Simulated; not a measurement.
Species: Rf12+. Configuration: [Rn] 5f6 (the NIST ground configuration).

Calculated with a radial shooting solver on a logarithmic mesh with Libxc functionals: scalar-relativistic Kohn-Sham, PBE, spin-polarised, spherical densities, finite nucleus; open shells are filled with parallel spins first (spin-orbit coupling, left out, can overturn this in heavy ions); Fermi nuclear charge, rms radius 5.95 fm (estimated from 0.836 A^(1/3) + 0.57 fm).

Energy parts (Ry):
part                        energy
total                  -76833.5399
kinetic                 96126.3717
electron-nucleus      -198182.1009
Hartree                 26387.2223
exchange-correlation    -1165.0331

Orbitals (lengths in bohr, moments of r in powers of bohr; r(max) is where P^2 peaks; r(90%) holds 90 % of the orbital's charge):
orbital  occ.  eigenvalue (Ry)  r(90%)    r(max)      <r^2>
1s down     1        -11604.34  0.0211  0.006353  0.0001812
1s up       1        -11604.34  0.0211  0.006353  0.0001812
2s up       1        -2294.806  0.0742   0.03947   0.002660
2s down     1        -2294.802  0.0742   0.03947   0.002660
2p up       3        -1812.129  0.0752   0.03521   0.002577
2p down     3        -1812.124  0.0752   0.03521   0.002577
3s up       1        -614.8644   0.180    0.1129    0.01713
3s down     1        -614.7574   0.180    0.1129    0.01713
3p up       3        -484.4189   0.194    0.1191    0.01949
3p down     3        -484.3026   0.194    0.1191    0.01949
3d up       5        -392.2457   0.183   0.09806    0.01645
3d down     5        -392.1527   0.183   0.09804    0.01645
4s up       1        -180.5514   0.373    0.2502    0.07707
4s down     1        -180.4853   0.373    0.2502    0.07708
4p up       3        -138.1280   0.414    0.2738    0.09371
4p down     3        -138.0736   0.414    0.2738    0.09368
4d up       5        -102.9878   0.437    0.2762     0.1010
4d down     5        -102.9253   0.437    0.2762     0.1010
4f up       7        -68.46514   0.434    0.2345    0.09357
4f down     7        -68.36374   0.434    0.2347    0.09347
5s up       1        -56.09813   0.733    0.5041     0.3044
5s down     1        -55.78923   0.732    0.5033     0.3032
5p up       3        -42.13589   0.836    0.5666     0.3919
5p down     3        -41.75611   0.835    0.5655     0.3906
5d up       5        -29.54185   0.954    0.6237     0.4992
5d down     5        -29.13040   0.955    0.6223     0.4990
6s up       1        -20.68525    1.42    0.9866      1.159
6s down     1        -20.40174    1.43    0.9906      1.174
5f up       6        -17.55770    1.17    0.6995     0.7104
5f down     0        -17.15909    1.18    0.6986     0.7193
6p up       3        -16.30352    1.65     1.141      1.559
6p down     3        -16.10799    1.66     1.147      1.583

The highest occupied level is 6p down at -219.16 eV. The configuration is held as typed, so some empty levels lie below it. The electron density at the nucleus is 1.951e+07 e/bohr^3 (large components only). The spin density at the nucleus is -37.6 e/bohr^3 (1s 0.1, 2s -10.2, 3s -70.0, 4s 63.5, 5s -192.1, 6s 171.1). For comparison, the ionisation energy in NIST's Atomic Spectra Database is 244 eV (theoretical). In exact Kohn-Sham theory the highest level is minus the ionisation energy, but local and semilocal functionals leave it too shallow, through self-interaction and a potential that decays too fast; potentials with the right tail come closer. Summed over all electrons, <r^2> = 27.34 bohr^2, which gives a Langevin (diamagnetic) susceptibility term of -21.7 x 10^-6 cm^3/mol. Spin moment in Bohr magnetons: 6. The density falls to 0.001 e/bohr^3 at r = 2.44 bohr.

The calculation behind this took 0.3 s of wall time on one thread (processor not recorded).
